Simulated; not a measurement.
Saddle point of CH7AlN2, closed shell (CH₇AlN₂ ([CH3][NH][AlH][NH2]) → CH₄AlN ([CH3][N][AlH]) + NH₃ (still joined by a long Al–N bond); bonds formed: N2–H5; bonds broken: N3–H5; bonds weakened to dative contacts: Al1–N2), PBE0-D4/def2-TZVP structure:

```xyz
11
angstrom
Al -0.0614 -0.8371 1.0696
N 1.6155 -1.0663 0.1031
N -0.4072 0.3379 -0.1107
C -1.3104 1.3087 -0.6265
H 0.9763 -0.2388 -0.4338
H -0.3956 -1.6863 2.3569
H 2.4944 -0.7314 0.4761
H 1.7938 -1.8838 -0.4659
H -1.6017 1.0828 -1.6631
H -2.2446 1.4024 -0.0552
H -0.8592 2.3119 -0.6503
```

Energies are electronic, without zero-point energy. Barriers and step energies count from the start structure reached by relaxing down the imaginary mode; all methods use the PBE0-D4 structures, on which another method's saddle can fall below an end. Computed with an electronic-structure code (basis: def2-TZVPP, with def2-QZVPP for the basis limit); correlated methods freeze the cores. B3LYP uses VWN-RPA correlation. Extrapolation: Hartree–Fock as exp(−7.88 √X), correlation as X^−2.97.

```tsv
method	barrier (kcal/mol)	step energy (kcal/mol)
SPW92	44.61	46.25
PBE-D4	48.59	47.43
BLYP-D4	51.45	48.69
r2SCAN-D4	53.44	51.54
B97M-V	57.03	52.61
PBE0-D4	54.29	52.37
B3LYP-D4	55.88	52.72
r2SCAN0-D4	57.22	54.80
BHLYP-D4	62.27	57.91
CAM-B3LYP-D4	58.36	55.47
wB97X-V	?	56.03
wB97M-V	57.74	54.39
B2PLYP	55.98	52.41
PBE-QIDH	56.92	54.22
RPA on PBE	56.14	52.22
HF	?	64.40
MP2	?	52.21
CCSD	60.25	55.79
CCSD(T)	56.99	53.12
```

(1) Fill in the withheld barriers. (An estimate is asked for; the value comes from the calculation.)

No T1 diagnostic of these runs exceeds 0.020.

Results:

(1) By the calculation: wB97X-V 59.11; MP2 55.15; HF 72.53 kcal/mol. Each is the energy of the saddle less that of the start structure, by the same method.

For comparison, the barrier by CCSD(T) at an estimated basis limit (MP2 extrapolated from triple and quadruple zeta, plus CCSD(T) − MP2 in triple zeta) is 57.36 kcal/mol.

Labels in which every atom is bracketed show which atoms are joined, not bond orders.

For scale, one of the runs: CCSD(T)/def2-TZVPP, 233 basis functions, launched by `dft run in.yaml --threads 4 --pin off --events-out ev --progress --plain --max-ram 9574MiB`. Time: 63 s of wall clock on 4 CPU threads of an Arm Neoverse V1; the host was shared. Peak host memory: 4.1 GiB.
